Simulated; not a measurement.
A set of 12 reactions (ligand exchange), with CCSD(T)/CBS values in kJ/mol:

```tsv
reaction	ΔE
`[CH3][SnH3]` + `C=N` → `C=[N][SnH3]` + CH₄	-12.9
`C=[CH][InH][Cl]` + H₂Se → `[Cl][InH][SeH]` + `C=C`	-121.6
`[CH3][Mo]([NH2])(=[S])=[S]` + HCl → `[NH2][Mo](=[S])(=[S])[Cl]` + CH₄	-138.2
`C=[C]([GaH2])[InH2]` + H₂S → `[SH][InH2]` + `C=[CH][GaH2]`	-112.5
`N=CC(O)=C[SiH3]` + `CCB(O)S` → `CCB(S)O[SiH3]` + `C=C(O)C=N`	-109.5
`BOC[SiH2]C` + `CC[SeH]` → `CC[Se][SiH2]C` + `BOC`	-80.9
`N[SiH2][S][AlH2]` + `C[NH][AlH2]` → `C[N]([AlH2])[AlH2]` + `N[SiH2]S`	46.7
`NB(F)[O][GeH3]` + `[SiH3][SiH2]S` → `[SiH3][SiH2][S][GeH3]` + `NB(O)F`	-17.6
`B[SiH2]B(C)[SiH3]` + `[CH3][Al]([CH3])[NH2]` → `B[NH][Al]([CH3])[CH3]` + `CB([SiH3])[SiH3]`	-145.0
`BN(C)[SiH2]N` + `OC[SiH2]Cl` → `BOC[SiH2]Cl` + `CN[SiH2]N`	-4.5
`FB(S)S` + H₂S → `SB(S)S` + H–F	54.7
`C[SiH2][O][ZnH]` + `OC(F)F` → `FC(F)[O][ZnH]` + `C[SiH2]O`	1.5
```

Computed with an electronic-structure code on PBE0-D4/def2-TZVP structures; ΔE is electronic, products minus reactants. CCSD(T)/CBS adds triple-zeta CCSD(T) − MP2 to the extrapolated MP2 energy (def2 sets, frozen cores). This one scheme is used for every species. DFT in def2-TZVPP. B3LYP here is the variant with VWN-RPA as its local correlation; programs differ in this. def2 core potentials past Kr. For Ga, Ge, In, Mo, Se, Sn outer-core shells are correlated without core-valence functions, which leaves a few kJ/mol of doubt a bond. Scalar relativity is left out up to krypton. Each species was taken in one conformer, which may not be the lowest.

Q: Give the mean, mean absolute and largest difference (level minus CCSD(T)/CBS, kJ/mol) for: r2SCAN-D4, PBE0-D4, ωB97M-V, PBE, r2SCAN, PBE0, B3LYP, SCS-MP2/def2-TZVPP, CCSD(T)/def2-TZVPP, HF/def2-QZVPP, MP2/def2-QZVPP, SCS-MP2/def2-QZVPP, HF/CBS(def2), MP2/CBS(def2). (An estimate is asked.)

A: The calculation gave: 
```tsv
level	mean	mean absolute	largest
r2SCAN-D4	-0.7	4.5	-10.8
PBE0-D4	0.0	3.5	-7.2
ωB97M-V	1.2	3.7	12.9
PBE	1.2	5.6	14.2
r2SCAN	-0.6	4.8	11.3
PBE0	0.3	4.3	-10.3
B3LYP	-0.5	7.1	22.1
SCS-MP2/def2-TZVPP	-1.2	5.1	-17.1
CCSD(T)/def2-TZVPP	2.2	3.2	6.6
HF/def2-QZVPP	-1.8	12.4	35.2
MP2/def2-QZVPP	-3.8	5.0	-26.3
SCS-MP2/def2-QZVPP	-2.4	4.4	-19.0
HF/CBS(def2)	-1.8	12.4	35.3
MP2/CBS(def2)	-4.6	5.6	-27.4
```

The largest T1 diagnostic in the set is 0.025, for `[CH3][Mo]([NH2])(=[S])=[S]` (customary mark 0.02).

CCSD(T)/CBS is a level of theory with its own doubt, and the functionals carry their triple-zeta basis error, so these figures describe this set and don't rank the functionals.

Wall-clock times of runs on species here (2 to 15 atoms): PBE0-D4/def2-TZVPP single point (46 runs), 0.15 to 8.5 s each on 2 to 4 threads, plus one NVIDIA H100 GPU for 3 of the runs; B97M-V/def2-TZVPP single point (38 runs), 0.45 to 20 s each on 2 to 4 threads, plus one NVIDIA H100 GPU for one of the runs; MP2/def2-QZVPP single point (34 runs), 4 to 49 s each on 2 to 4 threads, plus one NVIDIA H100 GPU for 2 of the runs; PBE0-D4/def2-TZVP vibrational analysis (37 runs), 1.2 s to 6.4 min each on 2 to 4 threads, plus one NVIDIA H100 GPU for 2 of the runs. They ran on various AMD EPYC, Arm Neoverse and Intel Xeon processors (where recorded). Some hosts and some GPUs were shared, so the times are rough. The program was a development build.
